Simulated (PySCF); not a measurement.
A series of related molecules.

All values: PBE0/pcSseg-1 (PySCF) at PBE0-D3(BJ)/def2-SVP geometries, gas phase, one conformer each.

**Question.** Rank by dipole moment, lowest first.
A. `[BH3-:1][NH2+:2][CH:3]([CH3:4])[CH3:5]` with B1–N2–C3–C4 70°
B. `[BH3-:1][NH2+:2][c:3]1[cH:4][cH:5][cH:6][cH:7][cH:8]1` with B1–N2–C3–C4 87°
C. `[BH3-:1][NH2+:2][CH2:3][CH:4]=[CH2:5]` with B1–N2–C3–C4 179°, N2–C3–C4–C5 1°

**Answer.** B (5.36 D), C (5.57 D), A (5.73 D).

**Question.** Rank by LUMO energy, highest first.
A. `[BH3-][NH2+]C1CC1`
B. `[BH3-][NH2+]CC=C`
C. `[BH3-][NH2+]c1ccccc1`

**Answer.** A (0.62 eV), B (-0.44 eV), C (-0.80 eV).

All values together:

```
              SMILES  formula  μ (D)  HOMO (eV)  LUMO (eV)  lowest IAO charge (e)  highest IAO charge (e)  lowest Hirshfeld charge (e)  highest Hirshfeld charge (e)
    [BH3-][NH2+]CC=C  C3H10BN   5.57      -7.69      -0.44             -0.392 (B)              +0.286 (H)                   -0.110 (H)                    +0.155 (H)
[BH3-][NH2+]c1ccccc1  C6H10BN   5.36      -7.48      -0.80             -0.378 (B)              +0.294 (H)                   -0.111 (H)                    +0.161 (H)
   [BH3-][NH2+]C(C)C  C3H12BN   5.73      -7.56       0.52             -0.422 (C)              +0.283 (H)                   -0.115 (C)                    +0.152 (H)
   [BH3-][NH2+]C1CC1  C3H10BN   5.67      -7.62       0.62             -0.391 (B)              +0.290 (H)                   -0.112 (H)                    +0.158 (H)
```

Conformers: `[BH3-:1][NH2+:2][CH2:3][CH:4]=[CH2:5]` with B1–N2–C3–C4 179°, N2–C3–C4–C5 1°; `[BH3-:1][NH2+:2][c:3]1[cH:4][cH:5][cH:6][cH:7][cH:8]1` with B1–N2–C3–C4 87°; `[BH3-:1][NH2+:2][CH:3]([CH3:4])[CH3:5]` with B1–N2–C3–C4 70°; `[BH3-:1][NH2+:2][CH:3]1[CH2:4][CH2:5]1` with B1–N2–C3–C4 -86°.

Time and hardware: 4 timed runs behind this (PBE0/pcSseg-1 NMR shielding; inputs of 15 to 18 atoms) needed 11 to 27 s of wall time each, on one thread of Arm Neoverse N1 or Arm Neoverse V2. The hosts were shared, so the times are rough.
